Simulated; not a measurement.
The lowest singlet and triplet of C5H5 (SMILES C1=C[CH+]C=C1); geometries from B3LYP-D3(BJ)/def2-TZVP, each state relaxed from the structure named, with no frequency check.
Singlet (charge 1, multiplicity 1):
```json
[
 {"atom": "C", "x (Å)": "-0.5730", "y (Å)": "-1.0565", "z (Å)": "0.1945"},
 {"atom": "C", "x (Å)": "-1.2402", "y (Å)": "0.0710", "z (Å)": "-0.0983"},
 {"atom": "C", "x (Å)": "-0.2411", "y (Å)": "1.1026", "z (Å)": "-0.2589"},
 {"atom": "C", "x (Å)": "1.0954", "y (Å)": "0.5913", "z (Å)": "-0.0572"},
 {"atom": "C", "x (Å)": "0.9603", "y (Å)": "-0.7149", "z (Å)": "0.2215"},
 {"atom": "H", "x (Å)": "-0.9731", "y (Å)": "-2.0423", "z (Å)": "0.3850"},
 {"atom": "H", "x (Å)": "-2.3034", "y (Å)": "0.2123", "z (Å)": "-0.2003"},
 {"atom": "H", "x (Å)": "-0.4671", "y (Å)": "2.1367", "z (Å)": "-0.5018"},
 {"atom": "H", "x (Å)": "2.0009", "y (Å)": "1.1712", "z (Å)": "-0.1246"},
 {"atom": "H", "x (Å)": "1.7343", "y (Å)": "-1.4392", "z (Å)": "0.4326"}
]
```

A positive gap puts the triplet lower; no zero-point energy. R- takes a restricted singlet. U- takes an unrestricted singlet (broken symmetry where lower, unprojected). The triplet is unrestricted in single-reference levels.

Codes used: unnamed code (Gaussian basis) for Hartree–Fock, density functionals and correlated methods.

One of these levels gives 3.31 kcal/mol for the gap E(singlet) − E(triplet), vertical, at the singlet's geometry. Name it.
(A) U-r2SCAN/def2-TZVPP (spin-contaminated)
(B) R-HF/cc-pVDZ
(C) R-HF/cc-pVTZ
(D) U-PBE0/def2-TZVPP (spin-contaminated)

C, R-HF/cc-pVTZ. The others give 2.83 (R-HF/cc-pVDZ), -3.75 (U-r2SCAN/def2-TZVPP (spin-contaminated)), -5.39 (U-PBE0/def2-TZVPP (spin-contaminated))

Doubts at one or more of the structures used: a restricted determinant that unrestricted orbitals would lower (R-HF/cc-pVDZ, R-HF/cc-pVTZ).

The program is an electronic-structure code.
